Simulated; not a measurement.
Program: an electronic-structure code. Geometries: PBE0-D4/def2-TZVP. ΔE: electronic, gas phase. CBS: MP2 limit from def2 TZ/QZ plus the TZ coupled-cluster correction, frozen cores. This one scheme is used for every species. For Ge outer-core shells are correlated without core-valence functions, which leaves a few kJ/mol of doubt a bond. Scalar relativity is left out up to krypton. One conformer a species, not always the lowest.

`O=C=[N][GeH3]` + `NCS` → `SC[NH][GeH3]` + `N=C=O`  (ligand exchange at a Ge–N bond)

```tsv
species	CCSD(T)/CBS(def2) energy (Eh)
`O=C=[N][GeH3]`	-2245.84774
`NCS`	-493.52417
`SC[NH][GeH3]`	-2570.84079
`N=C=O`	-168.51995
```

Work out ΔE.

ΔE = (-2570.84079) + (-168.51995) − (-2245.84774) − (-493.52417) = 0.01117 Eh = +0.30 eV.

Largest T1 diagnostic among the species: 0.018.

In def2-TZVPP, CCSD(T) changes the Hartree–Fock value by −0.23 eV (the triples alone add −0.04 eV) and MP2 changes it by −0.22 eV. From PBE to PBE0 (25 % exact exchange), in def2-TZVPP and without D4, ΔE moves by +0.07 eV. The D4 term adds −0.07 eV with B3LYP and −0.04 eV with PBE0; it sums over pairs of atoms, weighted by their polarisabilities, and B3LYP, whose exchange is more repulsive, gets the larger term.

B3LYP here is the variant with VWN-RPA as its local correlation; programs differ in this.

Wall times of runs on species here (4 to 11 atoms): PBE0-D4/def2-TZVPP single point (4 runs), 1.1 to 2.9 s each on 2 to 4 threads; PBE0-D4/def2-TZVP vibrational analysis (3 runs), 16 to 85 s each on 2 threads. They ran on AMD EPYC 7R13 or Arm Neoverse V2 (where recorded). Some hosts were shared, so the times are rough. The program was a development build.
